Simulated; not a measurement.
Consider the cleavage of the Si–Si bond: `C[Si](F)([SiH3])S` + H₂S → `C[Si](F)(S)S` + SiH₄.

Program: an electronic-structure code. Geometries: PBE0-D4/def2-TZVP. ΔE: electronic, gas phase. CBS: MP2 limit from def2 TZ/QZ plus the TZ coupled-cluster correction, frozen cores. This one scheme is used for every species. Functionals use def2-TZVPP. B3LYP here is the variant with VWN-RPA as its local correlation; programs differ in this. One conformer a species, not always the lowest.

`C[Si](F)([SiH3])S`:

Cartesian coordinates in Å:
```
C -1.205 0.707 1.273
Si -0.551 -0.262 -0.169
F -1.582 -0.101 -1.392
Si 1.559 0.392 -0.944
S -0.472 -2.298 0.462
H -1.349 1.753 0.993
H -2.167 0.305 1.601
H -0.508 0.667 2.114
H 2.513 0.406 0.197
H 2.037 -0.589 -1.956
H 1.523 1.746 -1.560
H 0.201 -2.727 -0.619
```

H₂S:

Cartesian coordinates in Å:
```
S 0.450 -0.355 -0.236
H -0.888 -0.446 -0.209
H 0.438 0.801 0.445
```

`C[Si](F)(S)S`:

Cartesian coordinates in Å:
```
C 0.812 -1.022 -0.678
Si -0.356 0.106 0.205
F -1.839 -0.263 -0.267
S -0.074 2.178 -0.180
S -0.110 -0.177 2.292
H 0.610 -2.063 -0.416
H 0.696 -0.910 -1.758
H 1.844 -0.785 -0.415
H -0.631 2.118 -1.404
H -0.952 0.818 2.620
```

SiH₄:

Z-matrix (Å, degrees):
```
Si
H 1 1.485
H 1 1.485 2 109.5
H 1 1.485 2 109.5 3 -120.0
H 1 1.485 2 109.5 3 120.0
```

```
             level  ΔE (kJ/mol)  difference from CCSD(T)/CBS
            PBE-D4        -60.3                         10.3
         r2SCAN-D4        -70.0                          0.6
          B3LYP-D4        -68.2                          2.4
           ωB97X-V        -69.4                          1.2
           ωB97M-V        -75.0                         -4.4
            B2PLYP        -72.4                         -1.8
            r2SCAN        -70.3                          0.3
              PBE0        -64.5                          6.1
             B3LYP        -67.8                          2.8
    MP2/def2-TZVPP        -79.4                         -8.8
SCS-MP2/def2-TZVPP        -77.5                         -6.9
   CCSD/def2-TZVPP        -69.8                          0.8
CCSD(T)/def2-TZVPP        -69.8                          0.8
    MP2/def2-QZVPP        -79.7                         -9.1
      HF/CBS(def2)        -77.5                         -6.9
    CCSD/CBS(def2)        -70.6                          0.0
       CCSD(T)/CBS        -70.6                            0
```

Largest T1 diagnostic among the species: 0.012.

From PBE to PBE0 (25 % exact exchange), in def2-TZVPP and without D4, ΔE moves by −4.3 kJ/mol.

CCSD(T)/CBS has its own doubt, a few kJ/mol and more with outer-core shells, so smaller differences from it don't rank the levels.

Wall times of runs on species here (3 to 12 atoms): B97M-V/def2-TZVPP single point (2 runs), 0.55 to 2 s each on 2 threads; PBE0-D4/def2-TZVPP single point (4 runs), 0.25 to 4.1 s each on 2 to 4 threads; r2SCAN-D4/def2-TZVPP single point (4 runs), 0.45 to 5.5 s each on 2 to 4 threads; wB97M-V/def2-TZVPP single point (4 runs), 0.7 to 14 s each on 2 to 4 threads; PBE0-D4/def2-TZVP relaxation (4 runs), 0.6 to 48 s each on 2 to 4 threads; CCSD(T)/def2-TZVPP single point (4 runs), 0.3 s to 3.6 min each on 2 to 4 threads. They ran on AMD EPYC 7B13 or Arm Neoverse V2 (where recorded). Some hosts were shared, and the program was a development build.
